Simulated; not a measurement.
`C[N](C)[Sn]([F])([F])[F]` + `C=[CH][InH2]` → `C=[CH][Sn]([F])([F])[F]` + `C[N](C)[InH2]` at 700 K and 1 bar (redistribution).

Gas-phase electronic energies from the program, PBE0-D4/def2-TZVP geometries. CCSD(T)/CBS is the MP2 limit (def2-TZVPP, def2-QZVPP) plus CCSD(T) − MP2 in def2-TZVPP, frozen cores. Elements past krypton have def2 core potentials. For In, Sn outer-core shells are correlated without core-valence functions, which leaves a few kJ/mol of doubt a bond. Each species was taken in one conformer, which may not be the lowest.

| species | CCSD(T)/CBS energy (Eh) | H − E (kJ/mol) | S (J/(mol·K)) |
| --- | --- | --- | --- |
| `C[N](C)[Sn]([F])([F])[F]` | -647.91583 | 333.0 | 578.8 |
| `C=[CH][InH2]` | -268.86241 | 198.2 | 398.1 |
| `C=[CH][Sn]([F])([F])[F]` | -591.39224 | 206.9 | 503.8 |
| `C[N](C)[InH2]` | -325.40049 | 324.3 | 458.2 |

H − E and S are ideal-gas, rigid-rotor, harmonic terms from PBE0-D4/def2-TZVP, for one conformer and one mirror image of each species. 1 Eh = 2625.50 kJ/mol, R = 8.31446 J/(mol·K).

Question: By hand: ΔE, ΔH, ΔS and ΔG.

Answer: ΔE = (-591.39224) + (-325.40049) − (-647.91583) − (-268.86241) = -0.01449 Eh = -38.0 kJ/mol. Δ(H − E) = 206.9 + 324.3 − 333.0 − 198.2 = 0.0, so ΔH = -38.0 kJ/mol. ΔS = 503.8 + 458.2 − 578.8 − 398.1 = -14.9 J/(mol·K). ΔG = -38.0 − 700 × (-14.9)/1000 = -27.6 kJ/mol.

Question: By hand: the equilibrium constant, and the temperature at which ΔG would vanish if ΔH and ΔS stayed fixed.

Answer: log₁₀ K = −ΔG/(RT ln 10) = 2.1. ΔG = 0 at ΔH/ΔS = 2550 K, far beyond where these terms or the molecules hold.

The number of gas molecules stays the same, so ΔS is small and ΔH decides. A doubt of 5 kJ/mol in ΔE shifts log₁₀ K by 0.4 here. Other conformers and mirror images would add mixing entropy, several J/(mol·K) or more a flexible species. Modes under 60 cm⁻¹, often nearly free rotors, make the harmonic entropy too high. These are equilibria of isolated gas molecules and say nothing of rates. Largest T1 diagnostic: 0.017 (customary marks: 0.02 for closed shells, 0.045 for open ones).

Wall-clock times of runs on species here (8 to 13 atoms): PBE0-D4/def2-TZVPP single point (4 runs), 1.4 to 10 s each on 2 to 4 threads, plus one NVIDIA H100 GPU for one of the runs; PBE0-D4/def2-TZVP vibrational analysis (4 runs), 51 s to 2.9 min each on 2 to 4 threads, plus one NVIDIA H100 GPU for one of the runs. They ran on AMD EPYC 7R13 or Arm Neoverse V2 (where recorded). Some hosts and some GPUs were shared, so the times are rough. The program was a development build.
